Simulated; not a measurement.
Neutral copernicium, 112 electrons, occupied as [Rn] 5f14 6d10 7s1.75 7p0.25 (fractional occupations, a model configuration). All-electron calculation, Dirac Kohn-Sham, PW91, spin-unpolarised, spherical densities, finite nucleus; open shells fill j = l - 1/2 first; Fermi nuclear charge, rms radius 6.07 fm (estimated from 0.836 A^(1/3) + 0.57 fm). Program: a radial shooting solver on a logarithmic mesh with Libxc functionals.

Unscreened Slater integrals over Kohn-Sham orbitals (eV). Large and small components are both included. Empty in this configuration: 7p3/2.

integral           value
F0(7p1/2,7p1/2)   7.4080
F0(7p1/2,6d5/2)   9.0511
G3(7p1/2,6d5/2)   1.9732
F0(7p1/2,7s1/2)   8.4233
G1(7p1/2,7s1/2)   5.2357
F0(7p1/2,6d3/2)   9.1971
G1(7p1/2,6d3/2)   2.3889
F0(7p1/2,7p3/2)   5.6265
G2(7p1/2,7p3/2)   2.2592
F0(6d5/2,6d5/2)   13.590
F2(6d5/2,6d5/2)   7.0740
F4(6d5/2,6d5/2)   4.6868
F0(6d5/2,7s1/2)   11.242
G2(6d5/2,7s1/2)   4.1893
F0(6d5/2,6d3/2)   14.174
F2(6d5/2,6d3/2)   7.3770
G2(6d5/2,6d3/2)   7.3299
G4(6d5/2,6d3/2)   4.8744
F0(6d5/2,7p3/2)   6.1792
F2(6d5/2,7p3/2)   1.5815
G1(6d5/2,7p3/2)  0.74949
G3(6d5/2,7p3/2)  0.54400
F0(7s1/2,7s1/2)   10.020
F0(7s1/2,6d3/2)   11.529
G2(7s1/2,6d3/2)   3.6993
F0(7s1/2,7p3/2)   6.0053
G1(7s1/2,7p3/2)   1.9319
F0(6d3/2,6d3/2)   14.842
F2(6d3/2,6d3/2)   7.7986
F0(6d3/2,7p3/2)   6.2210
F2(6d3/2,7p3/2)   1.4233
G1(6d3/2,7p3/2)  0.51851
G3(6d3/2,7p3/2)  0.40550
F0(7p3/2,7p3/2)   4.7520
F2(7p3/2,7p3/2)   2.4039

Cost: the run behind this needed 0.24 s on one thread (processor not recorded).
